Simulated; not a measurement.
Bk18+, 79 electrons, occupied as [Xe] 4f14 5d10 6s1. Method: scalar-relativistic Kohn-Sham, BLYP, spin-unpolarised, spherical densities, finite nucleus; Fermi nuclear charge, rms radius 5.82 fm (estimated from 0.836 A^(1/3) + 0.57 fm); computed with a radial shooting solver on a logarithmic mesh with Libxc functionals.

Radial electron density D(r) = 4 pi r^2 rho(r):

r (bohr),D(r) (e/bohr)
0.001936,62.11
0.002603,82.71
0.0035,105.2
0.004668,125.5
0.006275,139.6
0.008437,142.1
0.01125,133.6
0.01513,124.6
0.02034,133.2
0.02713,164.2
0.03648,192.5
0.04904,181.2
0.06593,154.7
0.08794,170.9
0.1182,185.6
0.159,136.1
0.212,121.6
0.285,136.7
0.3832,84.03
0.5111,47.57
0.6872,39.14
0.9239,17.80
1.242,3.714
1.657,0.3794
2.228,0.01095

D(r) has 4 maxima, at r = 0.00766, 0.0392, 0.110, 0.270 bohr, and minima at 0.0159, 0.0692, 0.193 bohr, inside which lie 1.83, 10.78, 30.12 electrons.

Time and hardware: the run behind this took 0.12 s (wall time) on one thread (processor not recorded).
